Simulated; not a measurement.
The numbers below are computed, except where a source is named.
Species: the tantalum ion Ta3+. Configuration: [Xe] 4f14 5d(3/2: 1, 5/2: 0) 6p(1/2: 1, 3/2: 0) (not the ground configuration).

Code: a radial shooting solver on a logarithmic mesh with Libxc functionals. Model: Dirac Kohn-Sham, BLYP, spin-unpolarised, spherical densities, finite nucleus; Fermi nuclear charge, rms radius 5.3507 fm.

Energy parts (hartree):
| part | energy |
|---|---|
| total | -15622.5212 |
| kinetic | 17530.9006 |
| electron-nucleus | -38874.2395 |
| Hartree | 6038.1023 |
| exchange-correlation | -317.2846 |

Orbitals (lengths in bohr, moments of r in powers of bohr; r(max) is where P^2 peaks; r(90%) holds 90 % of the orbital's charge):
orbital,occ.,eigenvalue (hartree),r(max),<r^2>,r(90%),small-component weight
1s1/2,2,-2472.994,0.01168,0.0004788,0.0340,7.56e-02
2s1/2,2,-425.6229,0.06705,0.007317,0.122,1.71e-02
2p1/2,2,-406.9194,0.04992,0.005232,0.108,1.72e-02
2p3/2,4,-360.2281,0.05665,0.006435,0.118,1.55e-02
3s1/2,2,-98.40511,0.1889,0.04787,0.300,5.61e-03
3p1/2,2,-90.07178,0.1770,0.04397,0.292,5.55e-03
3p3/2,4,-80.02049,0.1908,0.05060,0.312,5.09e-03
3d3/2,4,-65.91371,0.1496,0.03932,0.285,4.97e-03
3d5/2,6,-63.72397,0.1535,0.04114,0.291,4.84e-03
4s1/2,2,-20.99964,0.4293,0.2378,0.659,1.84e-03
4p1/2,2,-17.56142,0.4294,0.2458,0.676,1.75e-03
4p3/2,4,-15.24589,0.4587,0.2819,0.724,1.57e-03
4d3/2,4,-9.58862,0.4563,0.3097,0.776,1.38e-03
4d5/2,6,-9.16333,0.4656,0.3234,0.793,1.33e-03
4f5/2,6,-2.13230,0.4385,0.5029,1.05,9.15e-04
4f7/2,8,-2.05920,0.4436,0.5205,1.07,8.94e-04
5s1/2,2,-3.85420,0.9874,1.342,1.57,4.04e-04
5p1/2,2,-2.84579,1.061,1.633,1.75,3.33e-04
5p3/2,4,-2.51156,1.143,1.906,1.89,2.88e-04
5d3/2,1,-1.20068,1.456,3.612,2.68,1.53e-04
5d5/2,0,-1.16830,1.493,3.788,2.74,1.46e-04
6p1/2,1,-0.83975,2.767,10.24,4.32,6.32e-05
6p3/2,0,-0.78647,2.954,11.50,4.57,5.79e-05

The highest occupied level is 6p1/2 at -22.851 eV. The configuration is held as typed, so some empty levels lie below it. The density falls to 0.001 e/bohr^3 at r = 4.07 bohr. Summed over all electrons, <r^2> = 40.72 bohr^2, which gives a Langevin (diamagnetic) susceptibility term of -32.3 x 10^-6 cm^3/mol. The electron density at the nucleus is 1.313e+06 e/bohr^3.

Time and hardware: the calculation behind this took 0.18 s of wall time on one thread (processor not recorded).
